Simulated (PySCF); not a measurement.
Trend along the alkali metals: MC molecules

CCSD(T) with triple-zeta basis sets in PySCF, for the lowest determinant that a PBE0 search found; no spin–orbit coupling. De refers to high-spin ground-configuration atoms.

```
 M                   basis  reference, frozen orbitals  state (unpaired electrons)  Re (Å)  ωe (cm⁻¹)  De (eV)
Li            x2c-TZVPPall                      UHF, 1         quartet (σ ↑, π ↑↑)   1.888        698     2.52
Na            x2c-TZVPPall                      UHF, 2         quartet (σ ↑, π ↑↑)   2.221        442     1.90
 K              def2-TZVPP                      UHF, 6         quartet (σ ↑, π ↑↑)   2.570        360     1.95
Rb              def2-TZVPP                      UHF, 1         quartet (σ ↑, π ↑↑)   2.702        324     1.89
Cs            x2c-TZVPPall                     UHF, 19         quartet (σ ↑, π ↑↑)   2.710        306     2.21
Fr  cc-pVTZ-X2C/cc-pVTZ-DK                     UHF, 35         quartet (σ ↑, π ↑↑)   2.782        309     2.05
```

The shortest bond is that of LiC (1.888 Å), the longest that of FrC (2.782 Å).

The rows differ in basis set, which adds steps of its own.

Down a group the atoms grow and get heavier, so bonds lengthen and wavenumbers fall; this series shows no clear exception.

Correlated steps freeze the inner cores (1 to 35 orbitals); shallow outer-core shells are correlated. These are scalar-relativistic numbers at best; spin–orbit coupling would shift them, the dissociation energy most. States were picked by a PBE0 search and need not be the measured ground states.
